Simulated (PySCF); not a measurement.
Members of one series of related molecules.

All values: PBE0/pcSseg-1 (PySCF) at GFN2-xTB geometries, gas phase, one conformer each.

Problem. Rank by HOMO–LUMO gap, highest first.
A. `CO[SiH2]c1cccc(Cl)c1`
B. `O([SiH2]c1ccccc1)C`
C. `CO[SiH2]Nc1ccccc1`
D. `CO[SiH2][SiH2]c1ccccc1`

Solution. B (6.86 eV), D (6.65 eV), A (6.37 eV), C (5.90 eV).

Problem. Rank by the highest Hirshfeld charge on any atom, highest value first.
A. `CO[SiH2]c1cccnc1`
B. `CO[SiH2]Nc1ccccc1`
C. `CO[Si@H](F)c1ccccc1`
D. `CO[SiH2][SiH2]c1ccccc1`

Solution. C (+0.473 e), B (+0.428 e), A (+0.395 e), D (+0.305 e).

All values together:

```json
{"SMILES": "CO[SiH2]c1ccccc1", "change": "parent", "formula": "C7H10OSi", "μ (D)": "0.75", "HOMO (eV)": "-7.30", "LUMO (eV)": "-0.44", "lowest IAO charge (e)": "-0.638 (O)", "highest IAO charge (e)": "+1.010 (Si)", "lowest Hirshfeld charge (e)": "-0.216 (O)", "highest Hirshfeld charge (e)": "+0.390 (Si)"}
{"SMILES": "CO[SiH2]c1ccccn1", "change": "ring CH replaced by N", "formula": "C6H9NOSi", "μ (D)": "1.81", "HOMO (eV)": "-7.14", "LUMO (eV)": "-0.88", "lowest IAO charge (e)": "-0.647 (O)", "highest IAO charge (e)": "+1.016 (Si)", "lowest Hirshfeld charge (e)": "-0.221 (O)", "highest Hirshfeld charge (e)": "+0.386 (Si)"}
{"SMILES": "CO[SiH2]c1cccnc1", "change": "ring CH replaced by N", "formula": "C6H9NOSi", "μ (D)": "2.93", "HOMO (eV)": "-7.25", "LUMO (eV)": "-0.80", "lowest IAO charge (e)": "-0.639 (O)", "highest IAO charge (e)": "+1.014 (Si)", "lowest Hirshfeld charge (e)": "-0.217 (O)", "highest Hirshfeld charge (e)": "+0.395 (Si)"}
{"SMILES": "CO[SiH2]c1ccc(C)cc1", "change": "H on C replaced by CH3", "formula": "C8H12OSi", "μ (D)": "0.25", "HOMO (eV)": "-6.96", "LUMO (eV)": "-0.32", "lowest IAO charge (e)": "-0.638 (O)", "highest IAO charge (e)": "+1.009 (Si)", "lowest Hirshfeld charge (e)": "-0.217 (O)", "highest Hirshfeld charge (e)": "+0.388 (Si)"}
{"SMILES": "c1ccc2c(c1)CO[SiH2]2", "change": "ring closed by a new C-C bond", "formula": "C7H8OSi", "μ (D)": "1.62", "HOMO (eV)": "-7.20", "LUMO (eV)": "-0.60", "lowest IAO charge (e)": "-0.653 (O)", "highest IAO charge (e)": "+1.004 (Si)", "lowest Hirshfeld charge (e)": "-0.240 (O)", "highest Hirshfeld charge (e)": "+0.401 (Si)"}
{"SMILES": "CO[SiH2]c1cccc(Cl)c1", "change": "H on C replaced by Cl", "formula": "C7H9ClOSi", "μ (D)": "2.56", "HOMO (eV)": "-7.15", "LUMO (eV)": "-0.78", "lowest IAO charge (e)": "-0.639 (O)", "highest IAO charge (e)": "+1.014 (Si)", "lowest Hirshfeld charge (e)": "-0.216 (O)", "highest Hirshfeld charge (e)": "+0.395 (Si)"}
{"SMILES": "CO[SiH2]Nc1ccccc1", "change": "NH inserted into a Si-C bond", "formula": "C7H11NOSi", "μ (D)": "1.97", "HOMO (eV)": "-5.92", "LUMO (eV)": "-0.02", "lowest IAO charge (e)": "-0.640 (O)", "highest IAO charge (e)": "+1.134 (Si)", "lowest Hirshfeld charge (e)": "-0.227 (O)", "highest Hirshfeld charge (e)": "+0.428 (Si)"}
{"SMILES": "CO[SiH2][SiH2]c1ccccc1", "change": "SiH2 inserted into a Si-C bond", "formula": "C7H12OSi2", "μ (D)": "1.13", "HOMO (eV)": "-7.19", "LUMO (eV)": "-0.55", "lowest IAO charge (e)": "-0.645 (O)", "highest IAO charge (e)": "+0.725 (Si)", "lowest Hirshfeld charge (e)": "-0.231 (O)", "highest Hirshfeld charge (e)": "+0.305 (Si)"}
{"SMILES": "CO[Si@H](F)c1ccccc1", "change": "H on Si replaced by F", "formula": "C7H9FOSi", "μ (D)": "1.34", "HOMO (eV)": "-7.47", "LUMO (eV)": "-0.73", "lowest IAO charge (e)": "-0.638 (O)", "highest IAO charge (e)": "+1.386 (Si)", "lowest Hirshfeld charge (e)": "-0.218 (O)", "highest Hirshfeld charge (e)": "+0.473 (Si)"}
```

Conformers: `[CH3:1][O:2][SiH2:3][c:4]1[cH:5][cH:6][cH:7][cH:8][cH:9]1` with C1–O2–Si3–C4 180°, O2–Si3–C4–C5 1°; `[CH3:1][O:2][SiH2:3][c:4]1[cH:5][cH:6][cH:7][cH:8][n:9]1` with C1–O2–Si3–C4 180°, O2–Si3–C4–C5 2°; `[CH3:1][O:2][SiH2:3][c:4]1[cH:5][cH:6][cH:7][n:8][cH:9]1` with C1–O2–Si3–C4 180°, O2–Si3–C4–C5 -4°; `[CH3:1][O:2][SiH2:3][c:4]1[cH:5][cH:6][c:7]([CH3:8])[cH:9][cH:10]1` with C1–O2–Si3–C4 179°, O2–Si3–C4–C5 180°; `[CH3:1][O:2][SiH2:3][c:4]1[cH:5][cH:6][cH:7][c:8]([Cl:9])[cH:10]1` with C1–O2–Si3–C4 180°, O2–Si3–C4–C5 0°; `[CH3:1][O:2][SiH2:3][NH:4][c:5]1[cH:6][cH:7][cH:8][cH:9][cH:10]1` with C1–O2–Si3–N4 -179°, O2–Si3–N4–C5 180°, Si3–N4–C5–C6 -179°; `[CH3:1][O:2][SiH2:3][SiH2:4][c:5]1[cH:6][cH:7][cH:8][cH:9][cH:10]1` with C1–O2–Si3–Si4 180°, O2–Si3–Si4–C5 180°, Si3–Si4–C5–C6 -89°; `[CH3:1][O:2][Si@H:3]([F:4])[c:5]1[cH:6][cH:7][cH:8][cH:9][cH:10]1` with C1–O2–Si3–F4 -54°, O2–Si3–C5–C6 -13°.

Problem. Give the shifts from the parent, `CO[SiH2]c1ccccc1`.

Solution. 
| SMILES | change in μ (D) | change in HOMO (eV) | change in LUMO (eV) |
| --- | --- | --- | --- |
| CO[SiH2]c1ccccn1 | +1.06 | +0.16 | -0.44 |
| CO[SiH2]c1cccnc1 | +2.18 | +0.05 | -0.36 |
| CO[SiH2]c1ccc(C)cc1 | -0.50 | +0.34 | +0.12 |
| c1ccc2c(c1)CO[SiH2]2 | +0.87 | +0.10 | -0.16 |
| CO[SiH2]c1cccc(Cl)c1 | +1.81 | +0.15 | -0.34 |
| CO[SiH2]Nc1ccccc1 | +1.22 | +1.38 | +0.42 |
| CO[SiH2][SiH2]c1ccccc1 | +0.38 | +0.11 | -0.11 |
| CO[Si@H](F)c1ccccc1 | +0.59 | -0.17 | -0.29 |

Cost: 9 timed runs behind this (PBE0/pcSseg-1 NMR shielding; inputs of 17 to 22 atoms) took 74 s to 2 min of wall time each (median 98 s), on one thread of Arm Neoverse N1. The hosts were shared with other jobs.
